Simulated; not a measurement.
`FC1=C([SiH3])N1` + `BS` → `BS[SiH3]` + `FC1=CN1` at 600 K and 1 bar (ligand exchange at the Si–C bond).

Isolated molecules relaxed with PBE0-D4/def2-TZVP; ΔE leaves out vibrations. CCSD(T)/CBS adds triple-zeta CCSD(T) − MP2 to the extrapolated MP2 energy (def2 sets, frozen cores). This one scheme is used for every species.

| species | CCSD(T)/CBS energy (Eh) | H − E (kJ/mol) | S (J/(mol·K)) |
| --- | --- | --- | --- |
| `FC1=C([SiH3])N1` | -521.93755 | 194.7 | 414.7 |
| `BS` | -424.38198 | 108.7 | 286.1 |
| `BS[SiH3]` | -714.68055 | 173.8 | 379.2 |
| `FC1=CN1` | -231.64140 | 133.1 | 323.8 |

H − E and S are ideal-gas, rigid-rotor, harmonic terms from PBE0-D4/def2-TZVP, for one conformer and one mirror image of each species. 1 Eh = 2625.50 kJ/mol, R = 8.31446 J/(mol·K).

Question: By hand: ΔE, ΔH, ΔS and ΔG.

Answer: ΔE = (-714.68055) + (-231.64140) − (-521.93755) − (-424.38198) = -0.00242 Eh = -6.4 kJ/mol. Δ(H − E) = 173.8 + 133.1 − 194.7 − 108.7 = 3.5, so ΔH = -2.9 kJ/mol. ΔS = 379.2 + 323.8 − 414.7 − 286.1 = 2.2 J/(mol·K). ΔG = -2.9 − 600 × (2.2)/1000 = -4.2 kJ/mol.

Question: By hand: the equilibrium constant, and the temperature at which ΔG would vanish if ΔH and ΔS stayed fixed.

Answer: log₁₀ K = −ΔG/(RT ln 10) = 0.4. ΔH and −TΔS have one sign here, so there is no such temperature. One of them is within its doubt of zero, so this could turn.

TΔS isn't small against ΔH here. The sign of ΔG lies within the doubt. A doubt of 5 kJ/mol in ΔE shifts log₁₀ K by 0.4 here. Other conformers and mirror images would add mixing entropy, several J/(mol·K) or more a flexible species. These are equilibria of isolated gas molecules and say nothing of rates. Largest T1 diagnostic: 0.015 (customary marks: 0.02 for closed shells, 0.045 for open ones).

Wall times of runs on species here (5 to 9 atoms): PBE0-D4/def2-TZVP relaxation (4 runs), 4.1 to 69 s each; PBE0-D4/def2-TZVP vibrational analysis (4 runs), 8 s to 3 min each. They ran on 2 threads of various AMD EPYC and Arm Neoverse processors. The hosts were shared with other jobs. The program was a development build.
